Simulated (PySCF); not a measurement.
Al(H)(NMe2)(nPr), C₅H₁₄AlN, SMILES [AlH]([CH2]CC)[N](C)C, singlet (GFN2-xTB optimised geometry):

```
21

Al    -0.706    -0.343     0.000
H     -1.451    -1.695     0.002
N     -1.794     1.090     0.000
C     -3.237     0.933    -0.009
C     -1.384     2.480     0.008
H     -3.695     1.388     0.878
H     -3.684     1.394    -0.898
H     -3.466    -0.136    -0.014
H     -1.752     3.011    -0.879
H     -1.761     3.003     0.896
H     -0.293     2.526     0.014
C      1.294    -0.343     0.000
C      1.741    -1.814     0.024
C      3.258    -1.961     0.013
H      1.733     0.178     0.863
H      1.731     0.148    -0.882
H      1.334    -2.302     0.916
H      1.319    -2.336    -0.841
H      3.679    -1.506    -0.882
H      3.546    -3.011     0.031
H      3.695    -1.471     0.882
```

Level of theory: PBE0/def2-SVP (PySCF).

Problem. What are the frontier orbital energies and the dipole moment?

Solution. HOMO-2 -8.67 eV, HOMO-1 -7.39 eV, HOMO -6.19 eV, LUMO -0.25 eV, LUMO+1 0.89 eV; dipole moment 0.93 D.

On the same geometry PBE/def2-SVP run with PySCF 2.14.0 gives HOMO-2 -7.28 eV, HOMO-1 -6.10 eV, HOMO -4.97 eV, LUMO -1.01 eV, LUMO+1 0.08 eV; dipole moment 1.03 D.

Meta-Löwdin charges at PBE0/def2-SVP: Al1 0.64, H2 -0.16, N3 -0.41, C4 -0.18, C5 -0.18, H6 0.08, H7 0.08, H8 0.10, H9 0.09, H10 0.09, H11 0.10, C12 -0.46, C13 -0.15, C14 -0.29, H15 0.10, H16 0.10, H17 0.08, H18 0.09, H19 0.09, H20 0.10, H21 0.09.
